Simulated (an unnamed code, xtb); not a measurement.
## Two isomers of C5H7PS

Structure X is `CC1=C(C)SC=P1`, a singlet and structure Y is `CC1=CP=C(C)S1`, a singlet. Both are isolated molecules in the gas phase, relaxed with B3LYP-D3(BJ)/def2-SVP.

Task: Estimate which is lower in electronic energy at CCSD(T)/def2-SVP + ΔMP2/def2-TZVPP, and by roughly how much.

Result: Too close to call at this level: CCSD(T)/def2-SVP + ΔMP2/def2-TZVPP gives E(Y) − E(X) = −0.001 eV.

Level by level:

```json
{"level": "GFN2-xTB", "geometry": "GFN2-xTB", "E(Y) − E(X) (eV)": "+0.010", "departure from the last row (eV)": "+0.011", "job, with rough time for the two": "optimisation"}
{"level": "HF/STO-3G", "geometry": "GFN2-xTB", "E(Y) − E(X) (eV)": "−0.068", "departure from the last row (eV)": "−0.067", "job, with rough time for the two": "single point, 0.44 s"}
{"level": "r2SCAN-D4/def2-SVP", "geometry": "GFN2-xTB", "E(Y) − E(X) (eV)": "−0.030", "departure from the last row (eV)": "−0.029", "job, with rough time for the two": "single point, 4.1 s"}
{"level": "B3LYP-D3(BJ)/def2-SVP", "geometry": "B3LYP-D3(BJ)/def2-SVP", "E(Y) − E(X) (eV)": "−0.025", "departure from the last row (eV)": "−0.024", "job, with rough time for the two": "optimisation, 32 s"}
{"level": "HF/def2-SVP", "geometry": "B3LYP-D3(BJ)/def2-SVP", "E(Y) − E(X) (eV)": "−0.082", "departure from the last row (eV)": "−0.081", "job, with rough time for the two": "part of the CCSD(T) run"}
{"level": "MP2/def2-SVP", "geometry": "B3LYP-D3(BJ)/def2-SVP", "E(Y) − E(X) (eV)": "−0.019", "departure from the last row (eV)": "−0.018", "job, with rough time for the two": "part of the CCSD(T) run"}
{"level": "CCSD(T)/def2-SVP", "geometry": "B3LYP-D3(BJ)/def2-SVP", "E(Y) − E(X) (eV)": "−0.033", "departure from the last row (eV)": "−0.032", "job, with rough time for the two": "single point"}
{"level": "CCSD(T)/def2-SVP + ΔMP2/def2-TZVPP", "geometry": "B3LYP-D3(BJ)/def2-SVP", "E(Y) − E(X) (eV)": "−0.001", "departure from the last row (eV)": "", "job, with rough time for the two": "single point, 68 s"}
```

As drawn, both hold the same kinds of bond in the same numbers.

The largest departure from CCSD(T)/def2-SVP + ΔMP2/def2-TZVPP is that of HF/def2-SVP, 0.081 eV. The last row adds to CCSD(T) the change of the MP2 difference between the two basis sets, here +0.032 eV.

With thermal terms from frequencies at re-optimised GFN2-xTB minima (ideal gas, soft modes damped towards free rotors, one conformer each, 298.15 K, 1 atm): the zero-point term adds −0.004 eV; ΔH is −0.002 and ΔG −0.014 eV.

The correlated steps freeze 15 core orbitals. Run with the unnamed code, xtb 6.7.1; the last row on 4 threads of Arm Neoverse V1 on a shared host.
